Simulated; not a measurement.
Values are calculated unless marked as measured or tabulated.
The californium ion Cf74+, 24 electrons, occupied as [Ar] 3d6.

Code: a radial shooting solver on a logarithmic mesh with Libxc functionals. Model: scalar-relativistic Kohn-Sham, PBE, spin-polarised, spherical densities, finite nucleus; open shells are filled with parallel spins first (spin-orbit coupling, left out, can overturn this in heavy ions); Fermi nuclear charge, rms radius 5.84 fm (estimated from 0.836 A^(1/3) + 0.57 fm).

Energy parts (hartree):
| part | energy |
|---|---|
| total | -26933.0139 |
| kinetic | 33622.0312 |
| electron-nucleus | -63393.5252 |
| Hartree | 3149.1706 |
| exchange-correlation | -310.6904 |

Orbitals (lengths in bohr, moments of r in powers of bohr):
orbital  occ.  eigenvalue (hartree)       <r^4>  <1/r>
1s up       1             -5191.236   1.388e-07  138.0
1s down     1             -5191.225   1.388e-07  138.0
2s up       1             -1162.009  0.00001804  32.71
2s down     1             -1161.128  0.00001800  32.74
2p up       3             -982.2110  0.00001741  26.32
2p down     3             -981.4289  0.00001736  26.34
3s up       1             -436.0872   0.0005554  12.44
3s down     1             -434.9153   0.0005578  12.42
3p up       3             -385.5718   0.0006598  10.67
3p down     3             -384.4544   0.0006634  10.65
3d up       5             -350.1056   0.0004748  9.820
3d down     1             -348.7051   0.0004790  9.806
4s up       0             -223.0052    0.006936  6.266
4s down     0             -222.5757    0.006973  6.255
4p up       0             -203.4004    0.008441  5.588
4p down     0             -202.9968    0.008490  5.579

The highest occupied level is 3d down at -9488.7 eV. The electron density at the nucleus is 1.14e+07 e/bohr^3 (large components only).

Run time: the run behind this took 0.15 s (wall time) on one thread (processor not recorded).
